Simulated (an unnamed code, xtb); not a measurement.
PBE against PBE0 for CH2Cl3Si (SMILES [CH2][Si](Cl)(Cl)Cl), multiplicity 2. Each level is taken at its own relaxed geometries (xtb for GFN2-xTB; the unnamed code for the rest; where no basis is named, def2-TZVP; DFT functionals carry a dispersion term only where D3 is named).

The structure compared is the lowest at PBE0 among those that both levels reach and that pass the checks made (modes over 15 cm⁻¹, clear bonding, no singlet with degenerate open orbitals and, where defined, T1 under 0.022 for singlets or 0.03 for open shells and <S²> within 0.1 of the pure value). Its geometry at PBE0:

```xyz
7

C     -1.0940    -0.0001    -0.5186
Si     0.5849     0.0000     0.1772
Cl     1.9948     0.0002    -1.2979
Cl     0.8716    -1.6608     1.3204
Cl     0.8713     1.6609     1.3204
H     -1.6143     0.9220    -0.7536
H     -1.6142    -0.9222    -0.7536
```
Charge 0, spin multiplicity 2.

| quantity | GFN2-xTB | PBE | PBE0 | PBE − PBE0 |
|---|---|---|---|---|
| mean Cl–Si bond (Å) | 2.025 | 2.055 | 2.038 | +0.018 |
| mean C–H bond (Å) | 1.075 | 1.092 | 1.085 | +0.007 |
| mean C–Si bond (Å) | 1.848 | 1.825 | 1.817 | +0.008 |
| highest mode (cm⁻¹) | 3148 | 3178 | 3261 | -83 |
| harmonic zero-point energy (kcal/mol) | 17.07 | 17.47 | 18.04 | -0.57 |

The ab initio and DFT runs are unrestricted. Only some starts were tried; other isomers or loose complexes may lie lower. Modes are matched by rank, not by symmetry. 

PBE0 is itself an approximate functional, so these are differences between two approximations. Differences are taken before rounding.
Like structures have the same bonds, angles within 12° and torsions within 30°; open shells and d-metal species must also agree within 0.045 Å and 12 % in the top mode, and such a diatomic may not be both longer by over 0.015 Å and stiffer by over 3 % at one level, to screen out the grossest mismatches of electronic state.
GFN2-xTB: This xTB method has no spin polarisation; the multiplicity only sets the occupations.
Bonds are judged by distance (1.2 times the sum of covalent radii, 1.32 for bridging hydrogen, 1.5 where pieces are held stiffly; atoms across a flat four-ring of two O, N, S or halogen bridges, and doubly bridged s-block atoms, are not joined).
